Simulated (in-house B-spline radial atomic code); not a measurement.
Orbital energies and mean radii along the 66-electron series, configuration 1s2 2s2 2p6 3s2 3p6 3d10 4s2 4p6 4d10 4f14 5s2 5p1/2(2) 5p3/2(2). The effective charge is n√(-2ε), a non-relativistic measure. Computed with a radial B-spline atomic code at the basis-set limit: Dirac-Hartree-Fock, jj configuration that fills j = l - 1/2 first, finite nuclei.

```csv
ion,Z,energy of 5p1/2 (Eh),mean radius of 5p1/2 (bohr),energy of 4p3/2 (Eh),mean radius of 4p3/2 (bohr),energy of 5p3/2 (Eh),mean radius of 5p3/2 (bohr),effective charge of 5p1/2
W8+,74,-6.226,1.1095,-20.933,0.48746,-5.8072,1.1795,17.644
Re9+,75,-7.1719,1.0661,-22.632,0.47773,-6.6955,1.1335,18.937
Os10+,76,?,?,?,?,?,?,?
Ir11+,77,-9.2228,0.9893,-26.271,0.45911,-8.6153,1.0527,21.474
Pt12+,78,-10.327,0.95515,-28.207,0.45021,-9.6455,1.017,22.723
Au13+,79,?,?,?,?,?,?,?
Hg14+,80,-12.69,0.89377,-32.306,0.43322,-11.843,0.95307,25.19
Tl15+,81,-13.95,0.86604,-34.466,0.42512,-13.01,0.92435,26.41
Pb16+,82,-15.261,0.84002,-36.699,0.41727,-14.222,0.89747,27.624
Bi17+,83,?,?,?,?,?,?,?
Po18+,84,-18.04,0.79244,-41.383,0.4023,-16.781,0.84854,30.033
At19+,85,-19.508,0.7706,-43.832,0.39516,-18.126,0.82617,31.231
Rn20+,86,-21.028,0.74992,-46.352,0.38824,-19.516,0.80504,32.425
Fr21+,87,-22.601,0.73029,-48.943,0.38153,-20.951,0.78504,33.616
Ra22+,88,-24.228,0.71162,-51.604,0.37502,-22.429,0.76607,34.805
Ac23+,89,-25.909,0.69383,-54.336,0.36871,-23.951,0.74804,35.992
```

Fill in the row of Os10+.

energy of 5p1/2 (Eh): -8.171; mean radius of 5p1/2 (bohr): 1.0261; energy of 4p3/2 (Eh): -24.412; mean radius of 4p3/2 (bohr): 0.46828; energy of 5p3/2 (Eh): -7.6318; mean radius of 5p3/2 (bohr): 1.0914; effective charge of 5p1/2: 20.213.

Fill in the row of Au13+.

energy of 5p1/2 (Eh): -11.483; mean radius of 5p1/2 (bohr): 0.92339; energy of 4p3/2 (Eh): -30.219; mean radius of 4p3/2 (bohr): 0.44158; energy of 5p3/2 (Eh): -10.722; mean radius of 5p3/2 (bohr): 0.98385; effective charge of 5p1/2: 23.961.

Fill in the row of Bi17+.

energy of 5p1/2 (Eh): -16.624; mean radius of 5p1/2 (bohr): 0.81553; energy of 4p3/2 (Eh): -39.005; mean radius of 4p3/2 (bohr): 0.40967; energy of 5p3/2 (Eh): -15.479; mean radius of 5p3/2 (bohr): 0.87226; effective charge of 5p1/2: 28.831.

How does the screening of 5p1/2 change?

Z less the effective charge goes from 56.36 at Z = 74 to 53.01 at Z = 89; as the effective charge is taken from the energy by the non-relativistic formula, relativistic binding enters this too.

Timing: 16 timed runs behind this took 0.7 to 2.6 s of wall time each (median 1.2 s), on one thread (processor not recorded).
